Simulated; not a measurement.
A set of 12 reactions (ligand exchange), with CCSD(T)/CBS values in kJ/mol:

| reaction | ΔE |
| --- | --- |
| `F[SiH2][GeH2][SiH3]` + `C[Si](O)(O)Br` → `C[Si](O)(Br)O[SiH3]` + `F[SiH2][GeH3]` | -81.7 |
| `NC(F)([SiH3])BO` + `[OH][SnH3]` → `OB[O][SnH3]` + `NC(F)[SiH3]` | -160.4 |
| `[SiH3][SiH2][SiH2][GeH2][SiH2][SiH3]` + `[OH][Mg][N]([SiH3])[SiH3]` → `[SiH3][O][Mg][N]([SiH3])[SiH3]` + `[SiH3][SiH2][GeH2][SiH2][SiH3]` | -113.4 |
| `OBC[SiH3]` + CH₃SH → `CSBO` + `C[SiH3]` | -56.7 |
| `[AlH2][CH]1O[SiH2][SiH2]1` + `OC=S` → `[AlH2][O]C=S` + `C1O[SiH2][SiH2]1` | -141.8 |
| `O/C=N/[SiH2]Cl` + `[SH][GeH3]` → `Cl[SiH2][S][GeH3]` + `N=CO` | -2.4 |
| `O[SiH2][CH2][ZnH]` + `C=C[SiH2]N` → `C=C[SiH2]N[SiH2]O` + `[CH3][ZnH]` | -50.8 |
| `C#C[Si](Cl)(Cl)Cl` + `O[Si](F)(F)F` → `F[Si](F)(F)O[Si](Cl)(Cl)Cl` + `C#C` | -81.9 |
| `N[Si@H](F)S[Si@@H](N)Cl` + H₂Se → `N[SiH](F)[SeH]` + `N[SiH](S)Cl` | 4.9 |
| `B/C=C\[SiH](N)F` + H₂Se → `N[SiH](F)[SeH]` + `BC=C` | -67.9 |
| `O=CO[SiH2][SiH2]O` + `O[SiH](O)O` → `O[SiH2]O[SiH](O)O` + `O=CO[SiH3]` | -129.4 |
| `O[SiH](F)[SiH2][SiH3]` + `CBO` → `CBO[SiH2][SiH3]` + `O[SiH2]F` | -76.8 |

Computed with an electronic-structure code on PBE0-D4/def2-TZVP structures; ΔE is electronic, products minus reactants. CCSD(T)/CBS is the MP2 limit (def2-TZVPP, def2-QZVPP) plus CCSD(T) − MP2 in def2-TZVPP, frozen cores. This one scheme is used for every species. Double bonds are as drawn, so ΔE can hold a change between cis and trans. Functionals use def2-TZVPP. B3LYP here is the variant with VWN-RPA as its local correlation; programs differ in this. def2 core potentials past Kr. For Br, Ge, Mg, Se, Sn outer-core shells are correlated without core-valence functions, which leaves a few kJ/mol of doubt a bond. Scalar relativity is left out up to krypton. One conformer a species, not always the lowest.

**Question.** Give the mean, mean absolute and largest difference (level minus CCSD(T)/CBS, kJ/mol) for: PBE0-D4, B3LYP-D4, ωB97X-V, ωB97M-V, B2PLYP, PBE, r2SCAN, PBE0, B3LYP, HF/def2-TZVPP, SCS-MP2/def2-TZVPP, CCSD/def2-TZVPP, MP2/def2-QZVPP, HF/CBS(def2). (Best estimate.)

**Answer.** The program gave:
```
             level   mean  mean absolute  largest
           PBE0-D4    8.3            9.0     21.2
          B3LYP-D4    1.2            3.4      7.4
           ωB97X-V    2.2            2.5      5.5
           ωB97M-V    1.5            2.0      4.3
            B2PLYP   -1.6            3.6      8.9
               PBE   11.9           13.8     29.8
            r2SCAN    3.5            4.6     10.1
              PBE0    7.5            9.1     20.5
             B3LYP   -0.2            3.9     11.9
     HF/def2-TZVPP  -13.6           17.2    -34.8
SCS-MP2/def2-TZVPP   -4.1            5.9    -12.3
   CCSD/def2-TZVPP   -1.4            3.3      5.6
    MP2/def2-QZVPP   -2.7            3.7     -8.6
      HF/CBS(def2)  -15.2           19.0    -38.5
```

The largest T1 diagnostic in the set is 0.018, for `[AlH2][O]C=S` (customary mark 0.02).

CCSD(T)/CBS is a level of theory with its own doubt, and the functionals carry their triple-zeta basis error, so these figures describe this set and don't rank the functionals.

Wall-clock times of runs on species here (3 to 20 atoms): PBE0-D4/def2-TZVPP single point (46 runs), 0.35 to 16 s each on 2 to 4 threads, plus one NVIDIA H100 GPU for 10 of the runs; B97M-V/def2-TZVPP single point (35 runs), 0.85 to 32 s each on 2 to 4 threads, plus one NVIDIA H100 GPU for 5 of the runs; wB97M-V/def2-TZVPP single point (46 runs), 1.1 to 27 s each on 2 to 4 threads, plus one NVIDIA H100 GPU for 10 of the runs; MP2/def2-QZVPP single point (37 runs), 3.3 to 51 s each on 2 to 4 threads, plus one NVIDIA H100 GPU for 11 of the runs; CCSD(T)/def2-QZVPP single point (6 runs), 7.5 s to 9.2 min each on 2 to 4 threads; PBE0-D4/def2-TZVP vibrational analysis (32 runs), 4.5 s to 5.3 min each on 2 to 4 threads, plus one NVIDIA H100 GPU for 3 of the runs. They ran on various AMD EPYC, Arm Neoverse and Intel Xeon processors (where recorded). Some hosts and some GPUs were shared with other jobs. The program was a development build.
